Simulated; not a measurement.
Ga, 31 electrons, occupied as [Ar] 3d10 4s2 4p1 (the NIST ground configuration). All-electron calculation, Dirac Kohn-Sham, BLYP, spin-unpolarised, spherical densities, finite nucleus; open shells fill j = l - 1/2 first; Fermi nuclear charge, rms radius 3.9973 fm. Program: a radial shooting solver on a logarithmic mesh with Libxc functionals.

X-ray form factor f0, the Fourier transform of the density (f0(0) = 31):

sin(theta)/lambda (1/angstrom)  f0 (electrons)
0.05                                    30.313
0.1                                     28.696
0.15                                    26.795
0.2                                     24.905
0.25                                    23.100
0.3                                     21.381
0.4                                     18.189
0.5                                     15.370
0.6                                     13.001
0.8                                      9.645
1                                        7.735
1.25                                     6.446
1.5                                      5.625
2                                        4.257

The run behind this took 0.12 s of wall time on one thread (processor not recorded).
